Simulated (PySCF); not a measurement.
PySCF input file for B(F)3(OMe2) (C2H6BF3O), SMILES O(C)C.B(F)(F)F (of its parts, which are bonded in the computed structure), neutral, multiplicity 1, PBE0-D3(BJ)/def2-SVP. Geometry: PBE0-D3(BJ)/def2-SVP. The isomer is the one that the SMILES or the coordinates give; other isomers of the formula were not compared.

```python
import numpy as np
from pyscf import gto, scf, dft, df
from pyscf.hessian import thermo

mol = gto.M(
    atom='''
    B    -0.84058367   -0.02120050    0.00000001
    F    -0.83625042   -1.37895528    0.00000001
    F    -1.26309270    0.55434642    1.14796495
    F    -1.26309272    0.55434642   -1.14796494
    C     1.50035369    0.00987916    1.19738719
    O     0.81095443    0.35227318   -0.00000001
    C     1.50035367    0.00987916   -1.19738719
    H     1.64852433   -1.07982517    1.25388951
    H     0.87065401    0.34844684    2.02620584
    H     2.46730231    0.53219285    1.21318268
    H     2.46730229    0.53219285   -1.21318271
    H     1.64852431   -1.07982518   -1.25388951
    H     0.87065399    0.34844683   -2.02620585
    ''',
    basis='def2-SVP',
    charge=0,
    spin=0,
    max_memory=1600,
    verbose=3,
)
mf = dft.RKS(mol, xc='pbe0').density_fit(auxbasis='def2-universal-jkfit')
mf.disp = 'd3bj'
mf.grids.level = 3
mf.conv_tol = 1e-11
mf.max_cycle = 100
mf.kernel()

# analytic Hessian; the response equations are solved on a coarser grid
h, args, fine = mf.Hessian(), (mf.mo_energy, mf.mo_coeff, mf.mo_occ), mf.grids
h.max_memory = max(150, 2.5e-5 * df.make_auxmol(mol, mf.with_df.auxbasis).nao * mol.nelec[0] * (mol.nelec[0] + mol.nao))  # MB; small integral blocks
h1ao = h.make_h1(mf.mo_coeff, mf.mo_occ)
mf.grids = dft.Grids(mol).set(level=1).build(with_non0tab=True)
mo1, mo_e1 = h.solve_mo1(*args, h1ao)
mf.grids = fine
hess = h.hess_elec(*args, mo1, mo_e1, h1ao) + h.hess_nuc()
if mf.do_disp():
    hess += h.get_dispersion()
for i in range(mol.natm):  # the analytic DFT Hessian lacks the response of the grid: restore translational invariance
    hess[i, i] -= hess[i].sum(axis=0)
hess = (hess + hess.transpose(1, 0, 3, 2)) / 2
vib = thermo.harmonic_analysis(mol, hess, imaginary_freq=False)
thermo.dump_normal_mode(mol, vib)
th = thermo.thermo(mf, vib['freq_au'][vib['freq_au'] > 0], 298.15, 101325)
thermo.dump_thermo(mol, th)
g0 = mf.nuc_grad_method().set(verbose=0).kernel()

# dipole derivatives [dipole axis, atom, xyz] from the same response
r, irp = mol.intor('int1e_r'), mol.intor('int1e_irp').reshape(3, 3, mol.nao, mol.nao)
sl, dm0, ok = mol.aoslice_by_atom(), np.array(mf.make_rdm1()), []
dmu = np.einsum('a,xt->xat', mol.atom_charges(), np.eye(3))
for a, (_, _, p0, p1) in enumerate(sl):
    dmu[:, a] += 2 * np.einsum('xtij,ij->xt', irp[:, :, :, p0:p1], dm0.reshape(-1, mol.nao, mol.nao).sum(0)[:, p0:p1])
    for u, c, occ, f in [(mo1, mf.mo_coeff, mf.mo_occ, 4)]:
        dmu[:, a] -= f * np.einsum('tui,xuv,vi->xt', u[a], r, c[:, occ > 0], optimize=True)
L = vib['norm_mode']
ir = 974.8801 * (np.einsum('xat,kat->kx', dmu, L) ** 2).sum(1)       # km/mol
apt = np.einsum('xax->a', dmu) / 3
print('mode   freq/cm-1   IR/(km/mol)')
for k, w in enumerate(vib['freq_wavenumber']):
    print(f'{k + 1:4d} {w:11.2f} {ir[k]:13.3f}')
print('max |gradient| / (hartree/bohr):', abs(g0).max())
print('APT charges:', apt.round(4))
```

Program output:

```
converged SCF energy = -478.755962284191

WARN: DFTD3 does not support analytical Hessian, using finite difference


WARN: Mole.unit (angstrom) is changed to Bohr

Mode                                 0                   1                   2
Irrep
Freq [cm^-1]                       54.6546            134.4941            184.6391
Reduced mass [au]                   3.6840              2.0744              1.0991
Force const [Dyne/A]                0.0065              0.0221              0.0221
Char temp [K]                      78.6358            193.5071            265.6546
Normal mode                   x     y     z       x     y     z       x     y     z
       0   B                -0.00  0.00  0.01   -0.02 -0.03 -0.00   -0.00  0.00  0.00
       1   F                -0.00  0.00  0.09   -0.12 -0.02 -0.00    0.00  0.00  0.00
       2   F                -0.01  0.07 -0.03    0.02  0.00  0.00   -0.03 -0.01 -0.00
       3   F                 0.01 -0.07 -0.03    0.02  0.00 -0.00    0.03  0.01 -0.00
       4   C                -0.00 -0.13 -0.02    0.05  0.05  0.00    0.04  0.03 -0.01
       5   O                -0.00  0.00  0.01   -0.00 -0.08  0.00    0.00  0.00  0.01
       6   C                 0.00  0.13 -0.02    0.05  0.05 -0.00   -0.04 -0.03 -0.01
       7   H                -0.00 -0.14 -0.14    0.33  0.09 -0.02    0.40  0.07 -0.16
       8   H                -0.01 -0.23  0.01   -0.05 -0.12 -0.00   -0.12 -0.30  0.01
       9   H                -0.01 -0.13  0.04   -0.08  0.29  0.04   -0.13  0.35  0.14
      10   H                 0.01  0.13  0.04   -0.08  0.29 -0.04    0.13 -0.35  0.14
      11   H                 0.00  0.14 -0.14    0.33  0.09  0.02   -0.40 -0.07 -0.16
      12   H                 0.01  0.23  0.01   -0.05 -0.12  0.00    0.12  0.30  0.01
Mode                                 3                   4                   5
Irrep
Freq [cm^-1]                      226.9591            230.6144            279.7087
[...]
       4   C                 0.03  0.08  0.02    0.02  0.08  0.01    0.00 -0.02  0.11
       5   O                 0.00  0.00 -0.02   -0.03 -0.08 -0.00    0.00  0.00 -0.16
       6   C                -0.03 -0.08  0.02    0.02  0.08 -0.01   -0.00  0.02  0.11
       7   H                -0.26  0.03 -0.38   -0.26  0.03 -0.33    0.12 -0.01 -0.10
       8   H                -0.03 -0.21  0.09   -0.04 -0.20  0.08    0.13 -0.03  0.21
       9   H                 0.19 -0.21  0.24    0.18 -0.22  0.23   -0.00 -0.01 -0.23
      10   H                -0.19  0.21  0.24    0.18 -0.22 -0.23    0.00  0.01 -0.23
      11   H                 0.26 -0.03 -0.38   -0.26  0.03  0.33   -0.12  0.01 -0.10
      12   H                 0.03  0.21  0.09   -0.04 -0.20 -0.08   -0.13  0.03  0.21
Mode                                18                  19                  20
Irrep
Freq [cm^-1]                     1278.6137           1312.2639           1341.9626
Reduced mass [au]                   1.6908              9.9478              8.1137
Force const [Dyne/A]                1.6286             10.0930              8.6089
Char temp [K]                    1839.6405           1888.0556           1930.7854
Normal mode                   x     y     z       x     y     z       x     y     z
       0   B                 0.00 -0.03  0.00    0.06 -0.26 -0.00    0.00 -0.00 -0.26
       1   F                 0.00  0.01 -0.00   -0.00  0.09  0.00   -0.00  0.00  0.01
       2   F                 0.00  0.00  0.00   -0.02  0.03  0.03   -0.02  0.03  0.06
       3   F                 0.00  0.00 -0.00   -0.02  0.03 -0.03    0.02 -0.03  0.06
       4   C                 0.09 -0.03 -0.03   -0.01  0.00  0.01    0.01  0.01 -0.01
       5   O                -0.10  0.03  0.00    0.01  0.01 -0.00   -0.00  0.00  0.05
       6   C                 0.09 -0.03  0.03   -0.01  0.00 -0.01   -0.01 -0.01 -0.01
       7   H                -0.15 -0.05  0.20    0.06  0.01 -0.03   -0.04 -0.00 -0.04
       8   H                -0.20  0.06 -0.29   -0.01  0.01  0.01   -0.09 -0.01 -0.07
       9   H                 0.03  0.08  0.29    0.01 -0.04 -0.05    0.01 -0.00 -0.08
      10   H                 0.03  0.08 -0.29    0.01 -0.04  0.05   -0.01  0.00 -0.08
      11   H                -0.15 -0.05 -0.20    0.06  0.01  0.03    0.04  0.00 -0.04
      12   H                -0.20  0.06  0.29   -0.01  0.01 -0.01    0.09  0.01 -0.07
Mode                                21                  22                  23
Irrep
Freq [cm^-1]                     1437.9709           1454.3860           1457.1358
Reduced mass [au]                   1.1604              1.0494              1.1117
Force const [Dyne/A]                1.4137              1.3079              1.3907
Char temp [K]                    2068.9200           2092.5376           2096.4940
Normal mode                   x     y     z       x     y     z       x     y     z
       0   B                 0.00 -0.00  0.06   -0.00  0.00 -0.02    0.02 -0.02 -0.00
       1   F                -0.00  0.00 -0.00    0.00 -0.00  0.00   -0.00  0.00  0.00
       2   F                 0.00 -0.01 -0.01   -0.00  0.00  0.00   -0.00  0.00  0.00
       3   F                -0.00  0.01 -0.01    0.00 -0.00  0.00   -0.00  0.00 -0.00
       4   C                 0.02 -0.01  0.05    0.03 -0.03 -0.00   -0.02 -0.01 -0.06
       5   O                 0.00 -0.00  0.04    0.00  0.00 -0.01    0.01 -0.01 -0.00
       6   C                -0.02  0.01  0.05   -0.03  0.03 -0.00   -0.02 -0.01  0.06
       7   H                -0.11 -0.04 -0.31   -0.38 -0.08 -0.11   -0.13 -0.00  0.14
       8   H                -0.31  0.11 -0.26    0.23  0.11  0.10    0.40 -0.01  0.27
       9   H                -0.03  0.09 -0.36   -0.22  0.42  0.12   -0.13  0.18  0.36
      10   H                 0.03 -0.09 -0.36    0.22 -0.42  0.12   -0.13  0.18 -0.36
      11   H                 0.11  0.04 -0.31    0.38  0.08 -0.11   -0.13 -0.00 -0.14
      12   H                 0.31 -0.11 -0.26   -0.23 -0.11  0.10    0.40 -0.01 -0.27
Mode                                24                  25                  26
Irrep
Freq [cm^-1]                     1471.0218           1480.7322           1488.0392
Reduced mass [au]                   1.0428              1.0859              1.0674
Force const [Dyne/A]                1.3295              1.4028              1.3925
Char temp [K]                    2116.4728           2130.4439           2140.9570
Normal mode                   x     y     z       x     y     z       x     y     z
       0   B                -0.00  0.00  0.02   -0.01 -0.00 -0.00    0.01  0.02 -0.00
       1   F                 0.00 -0.00 -0.00    0.00  0.00  0.00   -0.00 -0.01  0.00
       2   F                 0.00 -0.00 -0.00    0.00 -0.00 -0.00   -0.00 -0.00 -0.00
       3   F                -0.00  0.00 -0.00    0.00 -0.00  0.00   -0.00 -0.00  0.00
       4   C                 0.03  0.02 -0.01    0.01 -0.04  0.04   -0.03 -0.00 -0.02
       5   O                -0.00  0.00 -0.01    0.01 -0.02  0.00   -0.03  0.00  0.00
       6   C                -0.03 -0.02 -0.01    0.01 -0.04 -0.04   -0.03 -0.00  0.02
       7   H                -0.27 -0.01  0.34   -0.09 -0.06 -0.44    0.43  0.06 -0.04
       8   H                -0.12 -0.45  0.08    0.07  0.40 -0.10    0.07  0.25 -0.05
       9   H                -0.01  0.07 -0.26   -0.13  0.23  0.06    0.14 -0.31  0.30
      10   H                 0.01 -0.07 -0.26   -0.13  0.23 -0.06    0.14 -0.31 -0.30
      11   H                 0.27  0.01  0.34   -0.09 -0.06  0.44    0.43  0.06  0.04
      12   H                 0.12  0.45  0.08    0.07  0.40  0.10    0.07  0.25  0.05
Mode                                27                  28                  29
Irrep
Freq [cm^-1]                     3063.9258           3068.3269           3168.5507
Reduced mass [au]                   1.0329              1.0348              1.1084
Force const [Dyne/A]                5.7131              5.7399              6.5562
Char temp [K]                    4408.3071           4414.6393           4558.8390
Normal mode                   x     y     z       x     y     z       x     y     z
       0   B                -0.00 -0.00 -0.00   -0.00 -0.00  0.00    0.00 -0.00  0.00
       1   F                 0.00  0.00  0.00    0.00  0.00 -0.00   -0.00  0.00 -0.00
       2   F                 0.00 -0.00  0.00    0.00  0.00 -0.00    0.00  0.00  0.00
       3   F                -0.00  0.00  0.00    0.00  0.00  0.00    0.00  0.00 -0.00
       4   C                -0.02  0.02 -0.02    0.02 -0.02  0.02   -0.03 -0.06 -0.00
       5   O                 0.00 -0.00 -0.00    0.00 -0.00  0.00    0.00  0.00 -0.00
       6   C                 0.02 -0.02 -0.02    0.02 -0.02 -0.02   -0.03 -0.06  0.00
       7   H                 0.06 -0.49  0.02   -0.06  0.50 -0.03   -0.06  0.43 -0.02
       8   H                -0.15  0.08  0.20    0.15 -0.08 -0.20   -0.04  0.01  0.05
       9   H                 0.36  0.20  0.00   -0.35 -0.20 -0.01    0.44  0.24  0.00
      10   H                -0.36 -0.20  0.00   -0.35 -0.20  0.01    0.44  0.24 -0.00
      11   H                -0.06  0.49  0.02   -0.06  0.50  0.03   -0.06  0.43  0.02
      12   H                 0.15 -0.08  0.20    0.15 -0.08  0.20   -0.04  0.01 -0.05
Mode                                30                  31                  32
Irrep
Freq [cm^-1]                     3171.8986           3230.5388           3230.8189
Reduced mass [au]                   1.1099              1.1066              1.1053
Force const [Dyne/A]                6.5794              6.8044              6.7979
Char temp [K]                    4563.6558           4648.0261           4648.4291
Normal mode                   x     y     z       x     y     z       x     y     z
       0   B                 0.00 -0.00 -0.00    0.00 -0.00  0.00    0.00 -0.00 -0.00
       1   F                -0.00  0.00  0.00    0.00 -0.00 -0.00   -0.00  0.00  0.00
       2   F                -0.00  0.00  0.00   -0.00  0.00 -0.00    0.00 -0.00  0.00
       3   F                 0.00 -0.00  0.00   -0.00  0.00  0.00   -0.00  0.00  0.00
       4   C                 0.03  0.06  0.00   -0.05  0.02  0.04    0.05 -0.02 -0.04
       5   O                -0.00  0.00 -0.00    0.00  0.00 -0.00    0.00  0.00 -0.00
       6   C                -0.03 -0.06  0.00   -0.05  0.02 -0.04   -0.05  0.02 -0.04
       7   H                 0.06 -0.44  0.01    0.01 -0.14  0.01   -0.01  0.15 -0.01
       8   H                 0.04 -0.01 -0.05    0.36 -0.19 -0.47   -0.36  0.19  0.47
       9   H                -0.44 -0.24  0.00    0.18  0.10  0.00   -0.18 -0.10 -0.00
      10   H                 0.44  0.24  0.00    0.18  0.10 -0.00    0.18  0.10 -0.00
      11   H                -0.06  0.44  0.01    0.01 -0.14 -0.01    0.01 -0.15 -0.01
      12   H                -0.04  0.01 -0.05    0.36 -0.19  0.47    0.36 -0.19  0.47
temperature 298.1500 [K]
pressure 101325.00 [Pa]
Rotational constants [GHz] 3.32729 2.33232 1.92414
Symmetry number 1
Zero-point energy (ZPE) 0.09584 [Eh]   251639.402 [J/mol]
                           tot       elec      trans        rot        vib
Entropy [J/mol/K]       368.593      0.000    167.800    114.923     85.869
Cv [J/mol/K]            116.228      0.000     12.472     12.472     91.285
Cp [J/mol/K]            124.543      0.000     20.786     12.472     91.285
Internal energy [J/mol]                      3718.434   3718.434 265739.334
Internal energy [Eh]   -478.65191  -478.75596
Enthalpy [J/mol]                             6197.391   3718.434 265739.334
Enthalpy [Eh]          -478.65097
Gibbs free energy [J/mol]                  -43832.314 -30545.889 240137.478
Gibbs free energy [Eh] -478.69283
mode   freq/cm-1   IR/(km/mol)
   1       54.65         0.445
   2      134.49         2.046
   3      184.64         0.006
   4      226.96         2.512
   5      230.61         0.049
   6      279.71         9.640
   7      331.98         4.946
   8      368.03         6.520
   9      470.06        22.846
  10      501.09        12.700
  11      503.81         0.901
  12      632.29       312.913
  13      842.66       204.107
  14      971.48        13.067
  15     1111.43        33.309
  16     1156.84         2.405
  17     1206.51         2.650
  18     1207.38        37.489
  19     1278.61        12.900
  20     1312.26       330.276
  21     1341.96       376.749
  22     1437.97         6.959
  23     1454.39        10.584
  24     1457.14         3.757
  25     1471.02         6.821
  26     1480.73        17.949
  27     1488.04        27.527
  28     3063.93        14.693
  29     3068.33        26.816
  30     3168.55        23.713
  31     3171.90         0.027
  32     3230.54         0.314
  33     3230.82         0.000
max |gradient| / (hartree/bohr): 0.00015250011253401888
APT charges: [ 1.8322 -0.6205 -0.6373 -0.6373  0.3933 -0.8842  0.3933  0.0053  0.072
  0.0029  0.0029  0.0053  0.072 ]
```

The calculation finished and met its thresholds.
